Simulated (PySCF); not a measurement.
## Cu(NCMe)(CN): computed shieldings and shifts

Cu(NCMe)(CN), C3H3CuN2, point group C3v.

Geometry:
| atom | x (Å) | y (Å) | z (Å) |
| --- | --- | --- | --- |
| Cu1 | 0.025 | 0.000 | -2.114 |
| N2 | 0.021 | -0.003 | -0.246 |
| C3 | 0.014 | -0.006 | 0.908 |
| C4 | 0.007 | -0.012 | 2.354 |
| H5 | -0.915 | 0.460 | 2.724 |
| H6 | 0.874 | 0.547 | 2.733 |
| H7 | 0.056 | -1.046 | 2.723 |
| C8 | 0.026 | -0.004 | -3.971 |
| N9 | 0.026 | -0.005 | -5.136 |

GIAO calculations in PySCF 2.14 on the PBE0-D3(BJ)/def2-SVP structure: isolated species, non-relativistic, equivalent atoms averaged; basis pcSseg-1 (pcSseg-2 on Cu).

Q: Give the isotropic shieldings (ppm) with B3LYP, PBE, PBE0.

A: 
```
             atoms                       environment  B3LYP    PBE   PBE0
               Cu1                 Cu bonded to C, N   1061    902   1116
                N9              nitrogen bonded to C  -96.8  -88.9  -93.9
                N2          nitrogen bonded to C, Cu   30.1   39.3   34.0
                C8            carbon bonded to Cu, N   46.8   53.8   49.0
                C3             carbon bonded to C, N   63.7   72.1   66.6
                C4           carbon bonded to C, 3 H  178.6  179.2  183.1
          H5/H6/H7  hydrogen on a carbon bonded to C  29.19  29.04  29.06
HOMO–LUMO gap (eV)                                 –   5.53   3.62   5.95
```

Q: And the chemical shifts, against references computed in the same way?

A: 
| atoms | nucleus, reference | B3LYP | PBE | PBE0 |
| --- | --- | --- | --- | --- |
| N9 | 15N, NH3 | 360.3 | 353.9 | 359.6 |
| N2 | 15N, NH3 | 233.4 | 225.8 | 231.6 |
| C8 | 13C, TMS | 132.5 | 126.2 | 135.4 |
| C3 | 13C, TMS | 115.6 | 107.9 | 117.8 |
| C4 | 13C, TMS | 0.6 | 0.9 | 1.3 |
| H5/H6/H7 | 1H, TMS | 2.19 | 2.16 | 2.21 |

Q: Which part of the shielding of Cu1 depends on the functional?

A: Diamagnetic: B3LYP 2406, PBE 2405, PBE0 2406 ppm; paramagnetic: B3LYP -1344, PBE -1503, PBE0 -1290 ppm. The diamagnetic part, set mainly by inner electrons, hardly moves; the paramagnetic part goes with low-lying magnetically allowed excitations and carries the spread.

Q: What couplings does PBE/pcJ-1 (pcSseg-1 on Cu) give?

A: 1J(C4,H5) = 132.8, 1J(C3,C4) = 63.8, 1J(N2,C3) = -34.8, 1J(C8,N9) = -5.8, 2J(H5,H6) = -16.2, 2J(N2,C8) = -10.9, 2J(C3,H5) = -8.5, 3J(C3,C8) = 2.9 Hz (averaged over equivalent pairs; isotopes 13C, 1H, 15N).

Experimental scales use liquid or dissolved standards, which lie at an offset from isolated NH3 (liquid NH3: subtract about 20 ppm). Unscaled 15N shifts of sp2 nitrogen come out 20 to 40 ppm too high even then.

Wall time of the runs with 9 atoms in the input: B3LYP/pcSseg-1 Cu:pcSseg-2 NMR shielding, 15 s; PBE0/pcSseg-1 Cu:pcSseg-2 NMR shielding, 24 s; PBE/pcSseg-1 Cu:pcSseg-2 NMR shielding, 29 s; PBE/pcJ-1 Cu:pcSseg-1 indirect spin-spin coupling, 36 s. They ran on one thread of Arm Neoverse V1. Each time covers all that its run computed. The hosts were shared with other jobs, which can slow a run.
